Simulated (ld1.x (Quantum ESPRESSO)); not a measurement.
# Building the ultrasoft potential for cadmium (PBE, scalar-relativistic).

* Element: cadmium (Cd)
* Generator: ld1.x (Quantum ESPRESSO) 7.5
* Type: ultrasoft
* Functional: PBE
* Relativity: scalar-relativistic
* Frozen core: [Kr]
* Valence charge: 12
* Reference configuration: 4d9 5s0 5p0 (charge +3)
* Partial waves: 5s (bound, empty): rcut 1.50, rcutus 1.90 bohr; 5s channel at -1.5 Ry: rcut 1.50, rcutus 1.90 bohr; 5p (bound, empty): rcut 1.85, rcutus 2.45 bohr; 5p channel at 0.55 Ry: rcut 1.85, rcutus 2.45 bohr; 4d (bound): rcut 0.85, rcutus 1.05 bohr; 4d channel at -3.05 Ry: rcut 0.85, rcutus 1.05 bohr
* Local potential: all-electron potential smoothed inside 1.30 bohr (lloc = -1)
* Core correction: a·sin(br)/r model core inside 0.90 bohr
* Augmentation charge: PSQ, inside the norm-conserving radii

All-electron outer shells of the reference configuration (PBE, scalar-relativistic, ld1.x):

```tsv
shell	level (eV)	outermost node (bohr)	outermost maximum (bohr)
4p	-102.27	0.43	0.84
4d	-45.82	0.41	0.97
5s	-32.26	1.05	2.05
5p	-24.21	1.16	2.38
```

(1) Estimate the cutoffs (Ry, on a coarse ladder) from which the occupation-weighted sum of valence levels, in a spherical-Bessel basis at the reference potential, stays within 10 and 1 mRy of its value at 400 Ry.

(2) Does the potential have ghost states?

(3) Is the overlap operator S = 1 + Σ q|β⟩⟨β| positive definite (Bessel basis up to 400 Ry)?

Answers

(1) 100 Ry and 180 Ry.

(2) Ghost states, extra bound levels that the all-electron valence spectrum of the same l lacks: s at -180.8 eV, p at -43.8 eV. A true bound ghost makes a file unfit for plane-wave use.

(3) Yes: its lowest eigenvalue is 0.39 (p channel).

Test run stopped at test 1 of 7 (negative rho).

Cost: the run behind this took 3.4 s of wall time on one thread (processor not recorded).
